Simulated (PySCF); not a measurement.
Work out the structure from these simulated measurements.

Elements present: C, Ge and H. Monoisotopic mass: 283.8731 u.

| Item | Value |
| --- | --- |
| Triplet | lowest triplet excitation (Tamm–Dancoff): 6.03 eV [TDA wB97X-D/def2-SVPD] |
| 1H NMR | chemical shifts (computed TMS as zero) by class: 4.00 (2 H), 3.77 (3 H), 3.61 (2 H), 2.47 (2 H), 2.12 (1 H), 2.00 (1 H), 1.81 (1 H), 1.59 (2 H) ppm [GIAO PBE0/pcSseg-1] |
| NMR, other nuclei | isotropic shieldings of nuclei other than C and H, by class: 1525 (1 Ge), 1642 (1 Ge), 1686 (1 Ge) ppm [GIAO PBE0/pcSseg-1] |
| Rotational structure | rotational constants A, B, C: 1.107, 0.534, 0.430 GHz [PBE0-D3(BJ)/def2-SVP] |
| 13C NMR | chemical shifts (computed TMS as zero) by class: 26.6 (2 C), 22.4 (1 C), 21.0 (1 C) ppm [GIAO PBE0/pcSseg-1] |
| Polarisability | 144.3 au [wB97X-D/def2-SVPD] |

Gas-phase values; electronic properties from PySCF, density fitting. Levels stand in brackets. The structure is a single PBE0-D3(BJ)/def2-SVP conformer in the gas phase; no vibrational or solvent corrections. The calculation is non-relativistic and has no spin–orbit coupling, an omission that weighs most on germanium. Each NMR value is the plain mean over a class of atoms that symmetry, rotation or inversion makes alike.

Task: Which formula fits the mass and the elements?

Result: C4H14Ge3 (calculated 283.8731). No other formula that holds each of these elements comes within 0.0003 u with a fitting electron parity and a possible valence count.

Task: Give a SMILES that accounts for the data.

Result: Numbering: `[GeH3:1][GeH2:2][GeH2:3][CH:4]1[CH2:5][CH2:6][CH2:7]1`. 4 carbons fall into 3 classes; from least to most shielded: four-membered-ring carbon [C5/C7] (26.6 ppm, 2 C), four-membered-ring carbon [C6] (22.4 ppm), ring sp3 carbon bound to germanium [C4] (21.0 ppm). Hydrogen classes from least to most shielded: 2 H on a germanium bonded to C, Ge and 2 H, Ge3 (4.00 ppm), 3 H on a germanium bonded to Ge and 3 H, Ge1 (3.77 ppm), 2 H on a germanium bonded to 2 Ge and 2 H, Ge2 (3.61 ppm), 2 H on 2 four-membered-ring carbons, C5/C7 (2.47 ppm), 1 H on an sp3 carbon bound to germanium, C4 (2.12 ppm), 1 H on a four-membered-ring carbon, C6 (2.00 ppm), 1 H on a four-membered-ring carbon, C6 (1.81 ppm), 2 H on 2 four-membered-ring carbons, C5/C7 (1.59 ppm). The other shieldings belong to: 1525 ppm, germanium bonded to C, Ge and 2 H [Ge3]; 1642 ppm, germanium bonded to Ge and 3 H [Ge1]; 1686 ppm, germanium bonded to 2 Ge and 2 H [Ge2]. The optimised geometry has point group C1 and is an asymmetric top. Structure: `[CH]1(CCC1)[GeH2][GeH2][GeH3]`. The assignments are read from this structure; whether some other isomer fits the data as well wasn't checked. NMR values of atoms bound to Ge lack the spin–orbit term that these neighbours bring.

Conformer computed: `[GeH3:1][GeH2:2][GeH2:3][CH:4]1[CH2:5][CH2:6][CH2:7]1`: Ge1–Ge2–Ge3–C4 65°, Ge2–Ge3–C4–C5 52°.

Wall times with 21 atoms in the input: PBE0/pcSseg-1 NMR shielding, 72 s; PBE0-D3(BJ)/def2-SVP geometry optimisation, 5.8 min; TDDFT wB97X-D/def2-SVPD, 11 min. They ran on one thread of Arm Neoverse V2. Each time covers all that its run computed. The hosts were shared with other jobs, which can slow a run.
